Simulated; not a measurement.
A set of 12 reactions (group exchange), with CCSD(T)/CBS values in kJ/mol:

```json
{"reaction": "`COC(F)[TeH]` + `[CH3][GaH][CH3]` → `[CH3][Ga]([CH3])[TeH]` + `COCF`", "ΔE": "-184.5"}
{"reaction": "`C=C[CH2][GeH2][F]` + `C=C(F)C=C(F)F` → `C=C[CH2][GeH3]` + `F/C=C(/F)C=C(F)F`", "ΔE": "164.7"}
{"reaction": "`ClCC(Cl)CCl` + `[SiH3]Cl` → `ClC[SiH2]Cl` + `ClCCCl`", "ΔE": "-29.3"}
{"reaction": "`NB(O)[TeH]` + `C[O][GeH3]` → `[GeH3][O]C[TeH]` + `NBO`", "ΔE": "63.5"}
{"reaction": "`CC(C)=CBF` + `CC=O` → `CC(=O)C=C(C)C` + `BF`", "ΔE": "33.8"}
{"reaction": "`C[CH](C)[MgH]` + CH₃NH₂ → `CC(C)CN` + `[MgH2]`", "ΔE": "-17.6"}
{"reaction": "`N[SiH2][CH2][GeH3]` + `Oc1ccccc1` → `[GeH3][c]1ccccc1` + `N[SiH2]CO`", "ΔE": "55.7"}
{"reaction": "`O[BH][AlH2]` + `FCCl` → `OBC(F)Cl` + `[AlH3]`", "ΔE": "-47.9"}
{"reaction": "`[AlH2][BH]O[SiH3]` + `BCBN` → `B[CH]([AlH2])BN` + `BO[SiH3]`", "ΔE": "-98.6"}
{"reaction": "`CC(C)N` + `CCCCCC(C)C` → `CCCCCC(C)(C)C` + `CCN`", "ΔE": "8.1"}
{"reaction": "`[CH3][GaH][CH3]` + `O=CC(F)(F)Cl` → `[CH3][GaH][CH]=O` + `CC(F)(F)Cl`", "ΔE": "-1.0"}
{"reaction": "`BBCBI` + CH₄ → `BBCC` + `BI`", "ΔE": "86.4"}
```

Isolated molecules relaxed with PBE0-D4/def2-TZVP; ΔE leaves out vibrations. CCSD(T)/CBS adds triple-zeta CCSD(T) − MP2 to the extrapolated MP2 energy (def2 sets, frozen cores). This one scheme is used for every species. Functionals use def2-TZVPP. B3LYP here is the variant with VWN-RPA as its local correlation; programs differ in this. Elements past krypton have def2 core potentials. For Ga, Ge, I, Mg, Te outer-core shells are correlated without core-valence functions, which leaves a few kJ/mol of doubt a bond. Scalar relativity is left out up to krypton. Each species was taken in one conformer, which may not be the lowest.

Give the mean, mean absolute and largest difference (level minus CCSD(T)/CBS, kJ/mol) for: PBE-D4, B3LYP-D4, ωB97X-V, ωB97M-V, B2PLYP, PBE, r2SCAN, SCS-MP2/def2-TZVPP, HF/def2-QZVPP, MP2/def2-QZVPP, SCS-MP2/def2-QZVPP, HF/CBS(def2), MP2/CBS(def2), CCSD/CBS(def2). (Best estimate.)

Computed: 
```
             level  mean  mean absolute  largest
            PBE-D4  -0.2            4.2    -18.5
          B3LYP-D4  -0.7            2.7     -8.1
           ωB97X-V  -0.5            3.6    -10.1
           ωB97M-V  -1.0            3.4      6.8
            B2PLYP   0.4            2.2      5.0
               PBE   1.1            5.8    -18.4
            r2SCAN  -0.2            4.4     10.1
SCS-MP2/def2-TZVPP  -0.3            2.2      5.1
     HF/def2-QZVPP   1.2           10.0     27.2
    MP2/def2-QZVPP  -0.2            4.3    -11.2
SCS-MP2/def2-QZVPP   0.1            1.8      8.1
      HF/CBS(def2)   1.2           10.0     27.1
     MP2/CBS(def2)   0.0            4.5    -11.6
    CCSD/CBS(def2)   0.6            2.0      5.3
```

The largest T1 diagnostic in the set is 0.015, for `[CH3][GaH][CH]=O` (customary mark 0.02).

CCSD(T)/CBS is a level of theory with its own doubt, and the functionals carry their triple-zeta basis error, so these figures describe this set and don't rank the functionals.

Wall times of runs on species here (3 to 29 atoms): PBE-D4/def2-TZVPP single point (47 runs), 0.3 to 15 s each on 2 to 8 threads, plus one NVIDIA H100 GPU for 6 of the runs; B3LYP-D4/def2-TZVPP single point (47 runs), 0.4 to 19 s each on 2 to 8 threads, plus one NVIDIA H100 GPU for 6 of the runs; wB97X-V/def2-TZVPP single point (47 runs), 0.75 to 19 s each on 2 to 8 threads, plus one NVIDIA H100 GPU for 6 of the runs; wB97M-V/def2-TZVPP single point (47 runs), 0.9 to 28 s each on 2 to 8 threads, plus one NVIDIA H100 GPU for 6 of the runs; PBE0-D4/def2-TZVP relaxation (46 runs), 0.85 s to 4.2 min each on 2 to 8 threads, plus one NVIDIA H100 GPU for 6 of the runs; PBE0-D4/def2-TZVP vibrational analysis (39 runs), 1.7 s to 5.2 min each on 2 to 8 threads, plus one NVIDIA H100 GPU for 3 of the runs. They ran on various AMD EPYC, Arm Neoverse and Intel Xeon processors (where recorded). Some hosts and some GPUs were shared, so the times are rough. The program was a development build.
